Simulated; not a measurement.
# MP2, SCS-MP2 and SOS-MP2 from spin components

System: H4Al2F4N2, singlet, geometry from GFN2-xTB (such geometries of metal compounds can be far from the true shape). Level: MP2/pcseg-1. Sums are taken with unrounded values, so a last digit can differ.

Here is a job for the program.
Input:
```yaml
crystal:
  periodic: [false, false, false]
  atoms:
    - {symbol: Al, position_ang: [1.33960302, -0.03754370, -0.02290209]}
    - {symbol: Al, position_ang: [-1.33960302, 0.03754370, 0.02290209]}
    - {symbol: N, position_ang: [0.03897850, 1.40301869, -0.02003304]}
    - {symbol: H, position_ang: [0.04165688, 2.00172129, -0.84482882]}
    - {symbol: H, position_ang: [0.07019173, 2.02423356, 0.78734413]}
    - {symbol: F, position_ang: [2.12685349, -0.03881342, 1.41993496]}
    - {symbol: F, position_ang: [2.07594863, -0.07897428, -1.49178681]}
    - {symbol: N, position_ang: [-0.03897850, -1.40301869, 0.02003304]}
    - {symbol: H, position_ang: [-0.07019173, -2.02423356, -0.78734413]}
    - {symbol: H, position_ang: [-0.04165688, -2.00172129, 0.84482882]}
    - {symbol: F, position_ang: [-2.07594863, 0.07897428, 1.49178681]}
    - {symbol: F, position_ang: [-2.12685349, 0.03881342, -1.41993496]}
basis:
  gaussian:
    orbitals: pcseg-1.json
magnetization: {spin_polarized: false}
correlation: {method: mp2}
```
The basis file holds pcseg-1 in the JSON format of the Basis Set Exchange.

It gave an SCF energy of -993.135220 Eh, a same-spin correlation energy of -0.329807 Eh and an opposite-spin one of -0.882778 Eh.

**Question.** Work out the MP2, SCS-MP2 (6/5 and 1/3) and SOS-MP2 (1.3 and 0) correlation and total energies.

**Answer.** MP2: -0.882778 + (-0.329807) = -1.212585 Eh, total -994.347805 Eh, as the program printed. SCS-MP2: 1.2 × (-0.882778) + (-0.329807)/3 = -1.169269 Eh, total -994.304489 Eh. SOS-MP2: 1.3 × (-0.882778) = -1.147611 Eh, total -994.282831 Eh. Opposite spins carry 73 % of the MP2 correlation; same-spin pairs are already kept apart by exchange.
